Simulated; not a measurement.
mer-Cr(acnac)3 (C₁₅H₂₄CrN₃O₃). The state is a quartet with charge 0. Geometry PBE-D4/def2-SVP; atoms count from 1.

```xyz
46

Cr    0.0117    0.0017    0.0254
O     1.2342   -1.4800   -0.4064
C     1.0677   -2.7432   -0.2231
C     2.1716   -3.6137   -0.7816
C    -0.0239   -3.3348    0.4387
C    -1.0966   -2.6085    1.0266
C    -2.1534   -3.3680    1.8011
N    -1.1958   -1.2922    0.9388
H     2.0343   -4.6858   -0.5484
H     2.2206   -3.4852   -1.8831
H     3.1489   -3.2719   -0.3831
H    -0.0318   -4.4280    0.5406
H    -1.9966   -4.4619    1.7582
H    -3.1661   -3.1429    1.4049
H    -2.1451   -3.0593    2.8682
H    -1.9947   -0.8809    1.4361
O     1.1746    1.2723   -0.9372
C     1.1402    1.6485   -2.1652
C     2.2225    2.6309   -2.5573
C     0.2047    1.2201   -3.1227
C    -0.8370    0.2894   -2.8611
C    -1.7825   -0.0735   -3.9880
N    -1.0177   -0.2720   -1.6776
H     2.1434    2.9613   -3.6097
H     2.1770    3.5161   -1.8900
H     3.2173    2.1653   -2.3971
H     0.2839    1.6267   -4.1394
H    -1.5152    0.4292   -4.9357
H    -2.8229    0.2126   -3.7259
H    -1.7780   -1.1700   -4.1617
H    -1.8088   -0.9251   -1.6396
O    -1.2090    1.4393    0.5721
C    -1.0844    2.2825    1.5419
C    -2.1594    3.3459    1.5883
C    -0.0661    2.2739    2.5062
C     0.9821    1.3094    2.5616
C     2.0120    1.4200    3.6665
N     1.0904    0.3324    1.6832
H    -2.0867    3.9912    2.4834
H    -2.0900    3.9805    0.6798
H    -3.1589    2.8653    1.5601
H    -0.0841    3.0529    3.2796
H     1.7567    2.2081    4.3988
H     3.0086    1.6574    3.2378
H     2.1093    0.4559    4.2075
H     1.8927   -0.2920    1.8284
```

Single mean-field runs in def2-TZVP are fitted with def2-universal-jkfit.

**Question.** Estimate the Mulliken populations of the heavy atoms from the PBE0/def2-TZVP orbitals of the program.

**Answer.** 
```json
{"atom": "Cr1", "charge (e)": "0.34", "spin (α − β)": "3.21", "d electrons": "4.43"}
{"atom": "O2", "charge (e)": "-0.39", "spin (α − β)": "-0.03", "d electrons": "–"}
{"atom": "C3", "charge (e)": "0.39", "spin (α − β)": "0.02", "d electrons": "–"}
{"atom": "C4", "charge (e)": "-0.38", "spin (α − β)": "0.00", "d electrons": "–"}
{"atom": "C5", "charge (e)": "-0.42", "spin (α − β)": "0.01", "d electrons": "–"}
{"atom": "C6", "charge (e)": "0.26", "spin (α − β)": "0.04", "d electrons": "–"}
{"atom": "C7", "charge (e)": "-0.42", "spin (α − β)": "0.00", "d electrons": "–"}
{"atom": "N8", "charge (e)": "-0.33", "spin (α − β)": "-0.10", "d electrons": "–"}
{"atom": "O17", "charge (e)": "-0.39", "spin (α − β)": "-0.03", "d electrons": "–"}
{"atom": "C18", "charge (e)": "0.43", "spin (α − β)": "0.01", "d electrons": "–"}
{"atom": "C19", "charge (e)": "-0.39", "spin (α − β)": "0.00", "d electrons": "–"}
{"atom": "C20", "charge (e)": "-0.44", "spin (α − β)": "0.01", "d electrons": "–"}
{"atom": "C21", "charge (e)": "0.30", "spin (α − β)": "0.03", "d electrons": "–"}
{"atom": "C22", "charge (e)": "-0.43", "spin (α − β)": "0.00", "d electrons": "–"}
{"atom": "N23", "charge (e)": "-0.30", "spin (α − β)": "-0.09", "d electrons": "–"}
{"atom": "O32", "charge (e)": "-0.41", "spin (α − β)": "-0.03", "d electrons": "–"}
{"atom": "C33", "charge (e)": "0.39", "spin (α − β)": "0.02", "d electrons": "–"}
{"atom": "C34", "charge (e)": "-0.38", "spin (α − β)": "0.00", "d electrons": "–"}
{"atom": "C35", "charge (e)": "-0.41", "spin (α − β)": "0.01", "d electrons": "–"}
{"atom": "C36", "charge (e)": "0.28", "spin (α − β)": "0.03", "d electrons": "–"}
{"atom": "C37", "charge (e)": "-0.43", "spin (α − β)": "0.00", "d electrons": "–"}
{"atom": "N38", "charge (e)": "-0.29", "spin (α − β)": "-0.10", "d electrons": "–"}
```
Mulliken values depend strongly on the basis.

**Question.** Where does the spin sit?

**Answer.** Summed by element: Cr 3.21, O -0.09, C 0.15, N -0.29, H 0.03, of 3 unpaired in all. Largest on single atoms: Cr1 3.21, N8 -0.10, N38 -0.10.

**Question.** And the Mayer bond orders between heavy atoms (over 0.3)?

**Answer.** Cr1–O2 0.63 (1.97 Å); Cr1–N8 0.61 (1.99 Å); Cr1–O17 0.65 (1.97 Å); Cr1–N23 0.63 (2.01 Å); Cr1–O32 0.64 (1.96 Å); Cr1–N38 0.62 (2.01 Å); O2–C3 1.34 (1.29 Å); C3–C4 0.97 (1.51 Å); C3–C5 1.42 (1.41 Å); C5–C6 1.33 (1.42 Å); C6–C7 0.94 (1.51 Å); C6–N8 1.50 (1.32 Å); O17–C18 1.32 (1.28 Å); C18–C19 0.96 (1.51 Å); C18–C20 1.44 (1.41 Å); C20–C21 1.35 (1.42 Å); C21–C22 0.93 (1.52 Å); C21–N23 1.51 (1.32 Å); O32–C33 1.32 (1.29 Å); C33–C34 0.97 (1.51 Å); C33–C35 1.46 (1.40 Å); C35–C36 1.31 (1.43 Å); C36–C37 0.93 (1.51 Å); C36–N38 1.53 (1.32 Å).
